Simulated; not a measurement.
Two members of one family (AlMe2(chelate)), computed with an electronic-structure code in the gas phase. The two geometries come from different levels. Binding counts from free atoms in the multiplicity of their measured ground term, without zero-point energy. A dash marks a value that wasn't run or was left out as unsound. The structures are stationary points that may keep the symmetry of their start. Remarks come from the PBE and PBE0 runs and from stability tests at other levels; not every state was tested. HOMO above LUMO (over both spins in singlets and doublets, within one spin in higher multiplets; at PBE or PBE0), or a gap under 0.15 eV within one spin, warns that the state may not be the lowest or that an electron is smeared out.

First: AlMe2(k2-BH4) (singlet, charge 0, r2SCAN-D4/def2-SVP geometry).

```xyz
14

Al   -0.121   -0.094   -0.096
C    -0.417    0.485   -1.932
H    -0.225   -0.332   -2.649
H     0.227    1.333   -2.217
H    -1.464    0.795   -2.094
C    -1.021   -1.550    0.831
H    -0.626   -1.714    1.847
H    -0.928   -2.503    0.281
H    -2.104   -1.356    0.926
B     1.377    1.018    1.052
H     1.972    1.937    0.542
H     1.608    0.707    2.197
H     1.598   -0.020    0.329
H     0.126    1.292    0.982
```

```json
{"level": "PBE-D4/def2-TZVP", "HOMO (eV)": "-6.80", "LUMO (eV)": "-1.22", "gap (eV)": "5.58", "vertical IE (eV)": "9.67", "binding per atom (eV)": "3.58"}
{"level": "PBE-D4/def2-TZVPD", "HOMO (eV)": "-6.81", "LUMO (eV)": "-1.23", "gap (eV)": "5.58", "vertical IE (eV)": "–", "binding per atom (eV)": "3.58"}
{"level": "B3LYP-D4/6-31G", "HOMO (eV)": "-7.81", "LUMO (eV)": "-0.51", "gap (eV)": "7.31", "vertical IE (eV)": "–", "binding per atom (eV)": "3.49"}
{"level": "PBE0-D4/def2-TZVP", "HOMO (eV)": "-8.08", "LUMO (eV)": "-0.38", "gap (eV)": "7.70", "vertical IE (eV)": "10.05", "binding per atom (eV)": "3.56"}
{"level": "CAM-B3LYP-D4/def2-TZVP", "HOMO (eV)": "-9.48", "LUMO (eV)": "0.61", "gap (eV)": "10.09", "vertical IE (eV)": "–", "binding per atom (eV)": "3.58"}
```

Second: AlMe2(OAc) (singlet, charge 0, PBE-D4/def2-SVP geometry).

| atom | x (Å) | y (Å) | z (Å) |
| --- | --- | --- | --- |
| Al1 | 0.590 | 0.035 | -0.609 |
| C2 | -0.098 | 0.009 | -2.444 |
| H3 | -1.204 | -0.074 | -2.482 |
| H4 | 0.317 | -0.843 | -3.025 |
| H5 | 0.181 | 0.934 | -2.995 |
| C6 | 2.474 | 0.122 | -0.082 |
| H7 | 2.601 | 0.210 | 1.017 |
| H8 | 2.992 | 0.989 | -0.545 |
| H9 | 3.027 | -0.787 | -0.405 |
| O10 | -0.451 | -1.121 | 0.579 |
| C11 | -0.969 | -0.052 | 1.074 |
| C12 | -2.014 | -0.110 | 2.144 |
| O13 | -0.567 | 1.067 | 0.586 |
| H14 | -1.879 | -1.013 | 2.768 |
| H15 | -3.009 | -0.176 | 1.660 |
| H16 | -1.991 | 0.808 | 2.758 |

Estimate the same table for the second.


```tsv
level	HOMO (eV)	LUMO (eV)	gap (eV)	vertical IE (eV)	binding per atom (eV)
PBE-D4/def2-TZVP	-6.28	-1.62	4.66	9.28	4.33
PBE-D4/def2-TZVPD	-6.31	-1.67	4.64	–	4.32
B3LYP-D4/6-31G	-7.37	-0.84	6.54	–	4.06
PBE0-D4/def2-TZVP	-7.54	-0.54	7.00	9.53	4.24
CAM-B3LYP-D4/def2-TZVP	-8.93	0.61	9.53	–	4.25
```

Remarks: gap within one spin near zero at PBE or PBE0 (+1 doublet).

Wall times: B3LYP-D4/6-31G single point (2 runs, 14 to 16 atoms), 0.7 to 1.3 s each; PBE-D4/def2-TZVP single point (5 runs, 14 to 16 atoms), 1.6 to 7.5 s each; CAM-B3LYP-D4/def2-TZVP single point (2 runs, 14 to 16 atoms), 1.9 to 4.7 s each; PBE0-D4/def2-TZVP single point (6 runs, 14 to 16 atoms), 1.7 to 22 s each; PBE-D4/def2-TZVPD single point (4 runs, 14 to 16 atoms), 2.4 to 35 s each; PBE-D4/def2-SVP relaxation (16 atoms), 9 s; r2SCAN-D4/def2-SVP relaxation (14 atoms), 14 s. They ran on 4 threads of Arm Neoverse V2. Launch command of the longest: `dft run in.yaml --threads 4 --pin off --events-out ev --progress --plain --max-ram 4787MiB`. Each time covers all that its run computed. The hosts were shared with other jobs. The program was a development build.
